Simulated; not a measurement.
Ionisation ladder of samarium, from Sm XXIV to Sm XXXI. Each ion is in the ground configuration listed by NIST, and IE = E(next ion) - E(this ion). Calculated with a radial shooting solver on a logarithmic mesh with Libxc functionals: scalar-relativistic Kohn-Sham, SCAN, spin-unpolarised, spherical densities, finite nucleus; meta-GGA in the generalised Kohn-Sham scheme; Fermi nuclear charge, rms radius 5.0819 fm.

[
 {"species": "Sm XXIV", "configuration": "[Kr] 4d3", "E (hartree)": "-10197.3341", "IE, Delta-SCF (eV)": "738.72", "-e(HOMO) (eV)": "719.33", "HOMO": "4d", "<r> HOMO (bohr)": "0.572", "IE, NIST (eV)": "742", "kind": "theory", "error (eV)": "-3.3"},
 {"species": "Sm XXV", "configuration": "[Kr] 4d2", "E (hartree)": "-10170.1868", "IE, Delta-SCF (eV)": "778.31", "-e(HOMO) (eV)": "758.67", "HOMO": "4d", "<r> HOMO (bohr)": "0.565", "IE, NIST (eV)": "782", "kind": "theory", "error (eV)": "-3.7"},
 {"species": "Sm XXVI", "configuration": "[Kr] 4d1", "E (hartree)": "-10141.5845", "IE, Delta-SCF (eV)": "818.44", "-e(HOMO) (eV)": "798.56", "HOMO": "4d", "<r> HOMO (bohr)": "0.559", "IE, NIST (eV)": "822", "kind": "theory", "error (eV)": "-3.6"},
 {"species": "Sm XXVII", "configuration": "[Kr]", "E (hartree)": "-10111.5075", "IE, Delta-SCF (eV)": "990.74", "-e(HOMO) (eV)": "970.53", "HOMO": "4p", "<r> HOMO (bohr)": "0.545", "IE, NIST (eV)": "976", "kind": "theory", "error (eV)": "+14.7"},
 {"species": "Sm XXVIII", "configuration": "[Ar] 3d10 4s2 4p5", "E (hartree)": "-10075.0983", "IE, Delta-SCF (eV)": "1032.3", "-e(HOMO) (eV)": "1011.9", "HOMO": "4p", "<r> HOMO (bohr)": "0.541", "IE, NIST (eV)": "1016", "kind": "theory", "error (eV)": "+16.3"},
 {"species": "Sm XXIX", "configuration": "[Ar] 3d10 4s2 4p4", "E (hartree)": "-10037.1620", "IE, Delta-SCF (eV)": "1074.1", "-e(HOMO) (eV)": "1053.6", "HOMO": "4p", "<r> HOMO (bohr)": "0.537", "IE, NIST (eV)": "1060", "kind": "theory", "error (eV)": "+14.1"},
 {"species": "Sm XXX", "configuration": "[Ar] 3d10 4s2 4p3", "E (hartree)": "-9997.6885", "IE, Delta-SCF (eV)": "1116.1", "-e(HOMO) (eV)": "1095.6", "HOMO": "4p", "<r> HOMO (bohr)": "0.533", "IE, NIST (eV)": "1103", "kind": "theory", "error (eV)": "+13.1"},
 {"species": "Sm XXXI", "configuration": "[Ar] 3d10 4s2 4p2", "E (hartree)": "-9956.6711", "IE, Delta-SCF (eV)": "1158.3", "-e(HOMO) (eV)": "1137.7", "HOMO": "4p", "<r> HOMO (bohr)": "0.529", "IE, NIST (eV)": "1180", "kind": "theory", "error (eV)": "-21.7"}
]

Reference values: NIST Atomic Spectra Database (exp. = measured, semi-emp. = semi-empirical, theory = theoretical value adopted there). The ionisation energy per charge of the ion left behind rises most, in proportion, at Sm XXVII ([Kr]), from 31.478 to 36.694 eV. Spin polarisation and multiplet splitting are left out, so open shells lie too high by an amount that depends on their filling. Spin-orbit splitting is averaged out at the scalar-relativistic level.

Beside tabulated values, note that spin-unpolarised runs miss the spin-polarisation part of the exchange energy of open shells.

Run times: 9 timed runs behind this took 0.09 to 3.7 s of wall time each (median 0.1 s), on one thread (processor not recorded).
